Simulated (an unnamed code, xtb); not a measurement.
# Ranking isomers of C4H7FSi2

9 gas-phase structures of C4H7FSi2, from a drawn sample of its isomers (lower ones may exist). Each was relaxed with GFN2-xTB:

A. `F[Si]1([SiH3])C=CC=C1`, a singlet
B. `FC1=C([SiH3])[SiH2]C=C1`, a singlet
C. `FC1=C[SiH2]C([SiH3])=C1`, a singlet
D. `F[Si@@H]1C=CC([SiH3])=C1`, a singlet
E. `FC1=C([SiH3])C=C[SiH2]1`, a singlet
F. `FC1=CC=C([SiH3])[SiH2]1`, a singlet
G. `F[Si@@H]1C=CC=C1[SiH3]`, a singlet
H. `FC1=CC([SiH3])=C[SiH2]1`, a singlet
I. `FC1=C[SiH2]C=C1[SiH3]`, a singlet

Task: Make a reasoned guess at their ranking by r2SCAN-D4/def2-SVP single-point energy.

Result: Calculated order at r2SCAN-D4/def2-SVP: G (0.0), A (2.8), D (3.8), B (35.8), C (37.7), I (39.3), F (44.2), E (46.0), H (48.3) kcal/mol.

Energies above the lowest of each column, in kcal/mol; the last columns are at B3LYP/def2-SVP geometries and were run for some of them only (a dash: not run or not comparable):

```
structure  GFN2-xTB  HF/STO-3G  r2SCAN-D4/def2-SVP  B3LYP/def2-SVP  CCSD(T)/def2-SVP + ΔMP2/def2-TZVPP
        G       0.0        1.7                 0.0             0.0                                 0.0
        A       8.0        0.0                 2.8             2.3                                 3.7
        D       1.3        2.6                 3.8             3.5                                 3.3
        B      32.3       10.7                35.8               –                                   –
        C      33.1       11.6                37.7               –                                   –
        I      32.8       11.5                39.3               –                                   –
        F      35.9       14.0                44.2               –                                   –
        E      35.7       13.7                46.0               –                                   –
        H      36.7       14.9                48.3               –                                   –
```

CCSD(T)/def2-SVP + ΔMP2/def2-TZVPP puts G lowest of those it was run on; HF/STO-3G picks A. CCSD(T)/def2-SVP + ΔMP2/def2-TZVPP orders those it was run on as G (0.0), D (3.3), A (3.7) kcal/mol. Less than 1 kcal/mol parts D and A, so the order within that pair means little. Frequencies (GFN2-xTB) were run for A, D, G alone. ΔMP2 is the change of the MP2 energy from the smaller to the larger basis.

Over these structures GFN2-xTB departs from r2SCAN-D4/def2-SVP by 4.0 kcal/mol on average once a common shift is removed. The r2SCAN-D4/def2-SVP energy: about 3.6 s on a shared host (unnamed code).

Hardware for the timed runs behind this: 2 threads of Arm Neoverse V2. The machines were shared, and the unnamed code was a development build.
